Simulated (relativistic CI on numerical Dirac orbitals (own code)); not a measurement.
Energy levels of Es²³⁺

Calculated at this level of theory: Dirac-Coulomb-Breit CI, KLI orbitals optimised for each configuration, model QED (radiative potential, 1s self-energy scaled to tabulated hydrogen-like ionisation energies), unscaled Slater integrals (own radial code, finite nucleus).

CI space (outside the closed core [Kr] 4d10): 4f14 5s2 5p6 5d8, 4f14 5s2 5p6 5d7 5f, 4f14 5s2 5p5 5d9, 4f14 5s2 5p6 5d7 6s, 4f14 5s2 5p6 5d7 5g, 4f14 5s 5p6 5d9, 4f14 5s2 5p5 5d8 5f, 4f14 5s2 5p6 5d7 6p, 4f14 5s2 5p6 5d6 5f 6s, 4f14 5s2 5p6 5d6 6s 6p, 4f14 5s2 5p5 5d8 5g, 4f14 5s2 5p6 5d7 6d, 4f14 5s 5p6 5d8 5f, 4f14 5s2 5p5 5d8 6s, 4f14 5s2 5p6 5d7 6f, 4f14 5s2 5p6 5d7 7p, 4f14 5s2 5p5 5d8 6d, 4f13 5s2 5p6 5d9, 4f14 5p6 5d9 5f, 4f14 5s2 5p6 5d6 6s2, 4f14 5s2 5p6 5d5 5f 6s2, 4f14 5s2 5p6 5d5 5g 6s2, 4f14 5s2 5p5 5d6 5f 6s2, 4f14 5p6 5d10, 4f14 5p5 5d10 5f, 4f14 5p6 5d9 6s, 4f14 5p5 5d10 6s, 4f14 5p5 5d9 5f 6s. Double excitations out of closed p, d and f shells are left out; levels of such configurations are missing from the list, as are those of other unlisted configurations, and high levels can miss mixing partners. These lack a partner that the ground configuration has and come out too high: 4f14 5s2 5p5 5d8 5g, 4f14 5s2 5p5 5d8 6d.

The lowest level is 4f14 5s2 5p6 5d8 3F_4, with 86 % of that term; Hund's rules for 4f14 5s2 5p6 5d8 give 3F with J = 4, in agreement.

| No. | Configuration | Term | J | E (eV) | % | Lifetime (s) |
| --- | --- | --- | --- | --- | --- | --- |
| 1 | 4f14 5s2 5p6 5d8 | 3F | 4 | 0.000 | 86 |  |
| 2 | 4f14 5s2 5p6 5d8 | 1D | 2 | 2.306 | 48 | 8.23e+01 |
| 3 | 4f14 5s2 5p6 5d8 | 3P | 0 | 7.821 | 55 | 2.42e-01 |
| 4 | 4f14 5s2 5p6 5d8 | 3F | 3 | 15.568 | 99 | 2.11e-05 |
| 5 | 4f14 5s2 5p6 5d8 | 3P | 2 | 17.927 | 50 | 3.69e-05 |
| 6 | 4f14 5s2 5p6 5d8 | 3P | 1 | 18.938 | 99 | 3.34e-05 |
| 7 | 4f14 5s2 5p6 5d8 | 1G | 4 | 19.392 | 86 | 6.82e-05 |
| 8 | 4f14 5s2 5p6 5d8 | 3F | 2 | 33.094 | 58 | 1.29e-05 |
| 9 | 4f14 5s2 5p6 5d8 | 1S | 0 | 39.937 | 55 | 8.43e-06 |
| 10 | 4f14 5s2 5p5 5d9 | 1D° | 2 | 137.499 | 41 | 8.78e-11 |
| 11 | 4f14 5s2 5p5 5d9 | 3F° | 4 | 137.688 | 87 | 1.57e-10 |
| 12 | 4f14 5s2 5p5 5d9 | 3D° | 3 | 138.440 | 47 | 7.47e-11 |
| 13 | 5d7(4F) 6s | 5F | 5 | 140.989 | 63 | 2.29e-07 |
| 14 | 5d7(2G) 5f | 3G° | 4 | 142.204 | 28 | 8.94e-10 |
| 15 | 5d7(4F) 5f | 5G° | 5 | 142.400 | 37 | 1.19e-09 |
| 16 | 5d7(4F) 6s | 3F | 4 | 143.085 | 42 | 3.72e-08 |
| 17 | 5d7(2G) 5f | 3P° | 2 | 143.599 | 26 | 4.10e-09 |
| 18 | 5d7(2D) 5f | 3D° | 1 | 143.669 | 30 | 1.67e-10 |
| 19 | 5d7(4F) 5f | 5G° | 6 | 143.750 | 38 | 1.11e-04 |
| 20 | 5d7(2D) 5f | 3F° | 2 | 144.620 | 46 | 5.85e-10 |
| 21 | 5d7(2G) 5f | 3F° | 3 | 144.620 | 25 | 1.75e-10 |
| 22 | 5d7(4F) 5f | 3I° | 7 | 144.745 | 29 | 1.09e-01 |
| 23 | 5d7(2P) 6s | 3P | 2 | 144.879 | 51 | 7.93e-08 |
| 24 | 5d7(2P) 6s | 3P | 1 | 145.668 | 30 | 4.75e-08 |
| 25 | 5d7(2P) 5f | 3G° | 4 | 145.795 | 30 | 3.77e-10 |
| 26 | 5d7(2D) 6s | 3D | 3 | 146.440 | 49 | 9.67e-08 |
| 27 | 5d7(2P) 5f | 3F° | 3 | 146.446 | 36 | 4.19e-10 |
| 28 | 5d7(4F) 5f | 3H° | 6 | 146.666 | 42 | 4.71e-05 |
| 29 | 5d7(4F) 5f | 5I° | 8 | 146.699 | 58 | 1.87e-02 |
| 30 | 5d7(2D) 6s | 1D | 2 | 147.683 | 27 | 4.26e-08 |
| 31 | 5d7(2P) 5f | 3D° | 1 | 147.792 | 38 | 5.99e-11 |
| 32 | 5d7(2D) 5f | 3P° | 0 | 147.960 | 52 | 5.16e-09 |
| 33 | 5d7(4F) 5f | 3I° | 7 | 147.995 | 40 | 1.57e-03 |
| 34 | 5d7(4F) 5f | 3D° | 2 | 148.028 | 36 | 6.69e-10 |
| 35 | 5d7(2P) 5f | 3G° | 5 | 148.506 | 37 | 1.45e-08 |
| 36 | 5d7(2D) 5f | 3F° | 3 | 149.230 | 31 | 8.21e-11 |
| 37 | 5d7(2P) 5f | 3F° | 4 | 149.796 | 29 | 1.21e-09 |
| 38 | 5d7(2D) 5f | 3P° | 1 | 150.193 | 37 | 1.04e-10 |
| 39 | 5d7(2D) 5f | 3D° | 2 | 150.311 | 32 | 7.29e-11 |
| 40 | 5d7(2D) 5f | 3H° | 5 | 151.129 | 32 | 3.02e-09 |
| 41 | 5d7(2H) 5f | 3D° | 3 | 151.140 | 18 | 1.54e-11 |
| 42 | 5d7(2P) 5f | 3F° | 4 | 152.050 | 26 | 3.81e-10 |
| 43 | 5d7(2D) 5f | 3H° | 6 | 152.569 | 46 | 2.69e-05 |
| 44 | 4f14 5s2 5p5 5d9 | 3D° | 2 | 153.032 | 35 | 8.59e-11 |
| 45 | 5d7(2D) 5f | 3F° | 4 | 153.454 | 32 | 1.40e-11 |

Energies count from the lowest computed level; ° marks odd parity; lifetimes are radiative, by E1, M1, E2, M2, E3 decay to levels of this space only. Percentages are summed over parent terms; the parents shown are those of the largest component, closed shells are left out there.

The mean weight of the leading LS term, summed over parents, in these 45 levels is 45 %, and that of the leading jj configuration (from the same eigenvectors) 82 %, so jj coupling describes them better and the LS labels are nominal.

At this charge energies of transitions that change n are usually good to better than 1 %, and those within a shell (Δn = 0) to a few per cent. Terms inside the open d or f shell come out 10 to 20 % too wide with unscaled integrals.

LS names give the leading component of a level, which can be under half, so a name can repeat, a term be missing and a line seem to break the LS rules.

Cost: the run behind this took 14 s of wall time on one thread of Intel Xeon Platinum 8259CL (Skylake/Cascade Lake). The host was shared, so the time is rough.
